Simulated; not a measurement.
def2 core potentials replace the inner electrons of Sn.

B3LYP has the VWN-RPA correlation part, as in Gaussian. 

Cartesian coordinates (Å):
```xyz
53

Sn     2.9666    -0.0004    -0.1629
Sn     1.2971     2.8163     0.2609
Sn    -1.9592     2.8248    -0.2155
Sn    -3.5940     0.0000     0.1989
Sn    -1.9589    -2.8253    -0.2123
Sn     1.2973    -2.8164     0.2633
O      2.2436     1.3270     1.3638
O     -0.4914     2.8987     1.3297
O     -2.7886     1.5735     1.3022
O     -2.7881    -1.5722     1.3038
O     -0.4907    -2.8976     1.3330
O      2.2435    -1.3263     1.3654
Sn     1.6074     0.0017     2.9286
Sn    -1.3502     1.7065     2.9018
Sn    -1.3500    -1.7031     2.9035
O     -0.3574     0.0014     2.0976
O      0.5564     1.6175     3.9018
O     -2.2388     0.0020     3.8789
O      0.5540    -1.6090     3.9082
O      2.1194     1.5729    -1.2562
O     -0.1762     2.9021    -1.2892
O     -2.8972     1.3273    -1.3220
O     -2.8973    -1.3293    -1.3206
O     -0.1761    -2.9038    -1.2863
O      2.1195    -1.5747    -1.2547
Sn     0.6932     1.7009    -2.8518
Sn    -2.2620    -0.0018    -2.8934
Sn     0.6933    -1.7042    -2.8504
O     -0.3060    -0.0014    -2.0474
O     -1.1994     1.5866    -3.8925
O     -1.1993    -1.5911    -3.8912
O      1.6524    -0.0021    -3.7817
H      2.1375     4.2974     0.4099
H     -2.8126     4.2978    -0.3654
H     -5.2990    -0.0003     0.3152
H     -2.8119    -4.2988    -0.3601
H      2.1379    -4.2973     0.4140
H      3.0127     0.0017     3.9157
H     -2.0757     2.9390     3.8508
H     -2.0754    -2.9355     3.8529
H      0.8940     2.2170     4.5945
H     -2.9656     0.0020     4.5310
H      0.9015    -2.2253     4.5810
H      1.4005     2.9329    -3.8162
H     -3.6796    -0.0023    -3.8615
H      1.4004    -2.9374    -3.8132
H     -1.5866     2.2646    -4.4794
H     -1.5865    -2.2696    -4.4774
H      2.0332    -0.0026    -4.6812
C      5.0965     0.0026    -0.3128
H      5.4679    -0.9836     0.0198
H      5.4831     0.8083     0.3377
H      5.3652     0.1888    -1.3687
```
Charge +2, spin multiplicity 1.

Q: What is the computed vertical electron affinity (Delta-SCF), HOMO–LUMO gap, total energy, LUMO and HOMO (B3LYP-D3(BJ)/def2-SVP // PBE-D3(BJ)/def2-SVP run with an electronic-structure code)?

A: 
| Quantity | Value |
|---|---|
| vertical electron affinity (Delta-SCF) | 6.55 eV |
| HOMO–LUMO gap | 5.49 eV |
| total energy | -4126.3639 Ha |
| LUMO | -7.67 eV |
| HOMO | -13.17 eV |
